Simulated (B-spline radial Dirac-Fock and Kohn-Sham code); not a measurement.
Auger decay of the N6 hole in Bk³⁺

System: Bk³⁺, configuration 1s2 2s2 2p6 3s2 3p6 3d10 4s2 4p6 4d10 4f14 5s2 5p6 5d10 5f8 6s2 6p6, inside a Watson sphere of charge -3 and radius 2.7 Å (a model of the Madelung potential; inside it an electron's potential energy is raised by 16.0 eV).

The computed values come from an atomic code on a B-spline grid: a relativistic independent-particle model: LDA orbitals of the hole state, radiative multipoles to third order, Auger rates from the Coulomb interaction with a continuum orbital, Dirac-Fock energies. Kinetic energies are configuration averages from the vacuum level; the two-hole energies are estimated from single-hole states.

```
transition  kinetic energy (eV)  width (meV)  share (%)
   N6-O2O4                12.11         7.63        1.4
   N6-O2O5                21.49         15.7        2.8
   N6-O1O6                68.47         41.5        7.5
   N6-O1O7                70.14         7.44        1.3
   N6-O3O4                88.02         39.2        7.1
   N6-O2P1                93.40         6.04        1.1
   N6-O3O5                101.3         30.9        5.6
   N6-O2P2                120.0         3.49        0.6
   N6-O2P3                134.5         5.73        1.0
   N6-O2O6                146.0         40.7        7.3
   N6-O2O7                147.4         8.53        1.5
   N6-O4O4                204.2         4.84        0.9
   N6-O4O5                215.7         10.6        1.9
   N6-O3O6                223.6         63.4       11.4
   N6-O3O7                225.4         3.37        0.6
   N6-O4P2                313.2         3.43        0.6
   N6-O4O6                340.4         57.1       10.3
   N6-O4O7                341.3         7.49        1.3
   N6-O5O6                351.4         84.3       15.2
   N6-O6P1                420.7         7.48        1.3
   N6-O6P2                446.9         6.82        1.2
   N6-O6P3                461.4         9.82        1.8
   N6-O6O6                474.0         24.8        4.5
   N6-O6O7                475.6         40.7        7.3
```

The listed channels hold 96 % of the non-radiative rate. Summed by principal shells, of 0.555 eV in all: NOO 88.9 %, NOP 11.0 %.
